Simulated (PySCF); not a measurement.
# Telling isomers of C₅H₁₀NPSi apart by NMR

[PySCF 2.14: NMR shieldings at PBE0/pcSseg-1/GIAO; GFN2-xTB structure; one computed conformer; no solvent model; fast rotation and ring inversion assumed for equivalent nuclei; non-relativistic]

Shifts are taken against calculated references (same method and geometry level): 1H (σref 31.72), 13C (σref 186.93) against TMS. Splittings of carbon signals by F and P are missing where no couplings were computed. Where no couplings were computed, multiplicities follow the n + 1 count of equivalent neighbours, and m marks all less simple cases (inequivalent or close neighbours, rings, F or P nearby). Shifts are as computed. Against solution values, carbons near 30 ppm lie about +3 ppm off and those near 130 ppm about +5 ppm. Of 1211 compounds with measured shifts, 218 miss one by over three times the rms of a fit or turn the order of signals round; such compounds aren't used in these exercises. OH and NH positions are gas-phase values without hydrogen bonding to other molecules.

(1) Tabulate the signals of `C[C@@]1(C#N)C[C@H]1[SiH2]P`, `C=C[C@@H](C#N)[Si@H](C)P`, `C#C[Si@@](N)(P)C(=C)C`, `C#C[Si@](N)(P)C1CC1` and their relative energies.

(2) What is the quickest way to tell C[C@@]1(C#N)C[C@H]1[SiH2]P from C#C[Si@@](N)(P)C(=C)C?

(3) What is the quickest way to tell C#C[Si@@](N)(P)C(=C)C from C#C[Si@](N)(P)C1CC1?

(4) What is the quickest way to tell C=C[C@@H](C#N)[Si@H](C)P from C#C[Si@@](N)(P)C(=C)C?

## Answers

(1) 
```tsv
SMILES	carbon types	δC	δH	E rel. (kcal/mol)
C[C@@]1(C#N)C[C@H]1[SiH2]P	2×C 1×CH 1×CH2 1×CH3	129.3, 25.8, 23.4, 12.7, 8.5	5.02 (m, 1H), 3.99 (m, 1H), 1.59 (s, 3H), 1.53 (m, 1H), 1.22 (m, 2H), 0.66 (m, 1H), 0.51 (m, 1H)	8.9
C=C[C@@H](C#N)[Si@H](C)P	1×C 2×CH 1×CH2 1×CH3	140.6, 123.9, 123.3, 25.8, -3.5	5.98 (m, 1H), 5.42 (m, 1H), 5.38 (m, 1H), 4.90 (m, 1H), 2.53 (m, 1H), 1.13 (m, 2H), 0.51 (m, 3H)	0.0
C#C[Si@@](N)(P)C(=C)C	2×C 1×CH 1×CH2 1×CH3	154.5, 132.1, 102.9, 93.1, 25.5	6.05 (m, 1H), 5.87 (m, 1H), 2.12 (s, 3H), 2.09 (s, 1H), 1.33 (m, 2H), 0.75 (br s, 2H)	9.6
C#C[Si@](N)(P)C1CC1	1×C 2×CH 2×CH2	101.1, 94.3, 4.0, 3.7, 2.6	2.04 (s, 1H), 1.40 (m, 2H), 0.72 (m, 1H), 0.58 (m, 1H), 0.52 (m, 1H), 0.41 (br s, 2H), 0.14 (m, 1H), -0.10 (m, 1H)	13.5
```

Energies are electronic energies at PBE0/pcSseg-1 on these geometries, without zero-point or thermal terms, each for the one conformer computed, which needn't be the lowest.

(2) Both give the same number of carbon signals, with the same numbers of each carbon type, so the positions decide. The first has a three-membered-ring carbon (CH2) at 25.8 ppm, the second a terminal =CH2 carbon at 132.1 ppm. Their most deshielded carbons lie at 129.3 and 154.5 ppm. In the proton spectra the most deshielded non-exchanging signals are 5.02 (m, 1H) and 6.05 (m, 1H).

(3) Both give the same number of carbon signals, but DEPT or the intensities differ. The first has a terminal =CH2 carbon at 132.1 ppm, the second a three-membered-ring carbon (CH) at 4.0 ppm. Their most deshielded carbons lie at 154.5 and 101.1 ppm. In the proton spectra the most deshielded non-exchanging signals are 6.05 (m, 1H) and 2.04 (s, 1H).

(4) Both give the same number of carbon signals, but DEPT or the intensities differ. The first has an allylic sp3 CH bonded to Si at 25.8 ppm, the second a terminal alkyne carbon (CH) at 102.9 ppm. Their most deshielded carbons lie at 140.6 and 154.5 ppm.

Time and hardware: 4 timed runs behind this (PBE0/pcSseg-1 NMR shielding; inputs of 18 atoms) took 2 to 2.9 min of wall time each, on one thread of Intel Xeon at 2.5 GHz. The hosts were shared, so the times are rough.
